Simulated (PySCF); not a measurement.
Ga2(mu-NH2)2(Cl)4 (Cl₄Ga₂H₄N₂), SMILES [NH2][Ga]([Cl])[Cl].[NH2][Ga]([Cl])[Cl] (of the two monomers; the molecule is their bridged dimer), neutral, multiplicity 1.

Coordinates come from a B3LYP-D3(BJ)/def2-SVP optimisation. The isomer is the one that the SMILES or the coordinates give; other isomers of the formula were not compared. One conformer was computed; it need not be the lowest.

Two levels are set side by side: TDA-PBE/def2-SVPD (PySCF) and TDA-LC-ωPBE/def2-SVPD (PySCF). Vertical, same geometry. The lowest singlet is HOMO→LUMO 100 % with PBE and HOMO→LUMO 59 %, HOMO→LUMO+3 12 %, HOMO−7→LUMO+1 10 % with the other functional; states are paired by order. Differences are taken from unrounded values.

```json
[
 {"quantity": "lowest singlet excitation (eV)", "TDA-LC-ωPBE": "7.59"},
 {"quantity": "lowest triplet excitation (TDA) (eV)", "TDA-LC-ωPBE": "7.09"},
 {"quantity": "first bright state (f over 0.05) (eV)", "TDA-LC-ωPBE": "7.71"},
 {"quantity": "its oscillator strength", "TDA-LC-ωPBE": "0.12"}
]
```

Problem. What does TDA-PBE give, and how far is it from TDA-LC-ωPBE? (An estimate is asked for; the answer gives what the named calculation found.)

Solution. 
| quantity | TDA-PBE | TDA-PBE minus TDA-LC-ωPBE |
|---|---|---|
| lowest singlet excitation (eV) | 5.49 | -2.10 |
| lowest triplet excitation (TDA) (eV) | 5.35 | -1.74 |
| first bright state (f over 0.05) (eV) | 5.71 | -2.00 |
| its oscillator strength | 0.13 | 0.01 |

Functionals without exact exchange tend to place singlet excitations lower, as here. Differences between two approximate levels are no errors against the true value.

Rough cost on one machine, each run with all the roots and properties that it gave: TDA-LC-ωPBE against TDA-PBE about 5 times.
